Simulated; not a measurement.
Species: Fm+. Configuration: [Rn] 5f12 7s1. Calculated with a radial shooting solver on a logarithmic mesh with Libxc functionals: scalar-relativistic Kohn-Sham, LDA (Slater exchange, Perdew-Wang correlation), spin-polarised, spherical densities, finite nucleus; open shells are filled with parallel spins first (spin-orbit coupling, left out, can overturn this in heavy ions); Fermi nuclear charge, rms radius 5.89 fm (estimated from 0.836 A^(1/3) + 0.57 fm).

Unscreened Slater integrals over Kohn-Sham orbitals (eV). They are taken over the spin-up orbitals.

\begin{tabular}{lr}
integral & value \\ \hline
F0(7s,7s) & 7.1466 \\
F0(7s,5f) & 9.0411 \\
G3(7s,5f) & 0.50047 \\
F0(7s,6p) & 8.7443 \\
G1(7s,6p) & 0.95303 \\
F0(7s,6s) & 8.9630 \\
G0(7s,6s) & 0.33184 \\
F0(5f,5f) & 22.436 \\
F2(5f,5f) & 10.954 \\
F4(5f,5f) & 7.1081 \\
F6(5f,5f) & 5.2057 \\
F0(5f,6p) & 17.397 \\
F2(5f,6p) & 7.4624 \\
G2(5f,6p) & 4.8428 \\
G4(5f,6p) & 3.5487 \\
F0(5f,6s) & 20.559 \\
G3(5f,6s) & 6.2995 \\
F0(6p,6p) & 15.285 \\
F2(6p,6p) & 8.3000 \\
F0(6p,6s) & 16.944 \\
G1(6p,6s) & 10.186 \\
F0(6s,6s) & 19.557 \\
\end{tabular}

Derived for the open shells (J is the average intra-shell exchange parameter used in DFT+U). 5f: F4/F2 = 0.649, F6/F2 = 0.475, J = (286 F2 + 195 F4 + 250 F6)/6435 = 0.9045 eV.

Run time: the run behind this needed 0.46 s (wall time) on one thread (processor not recorded).
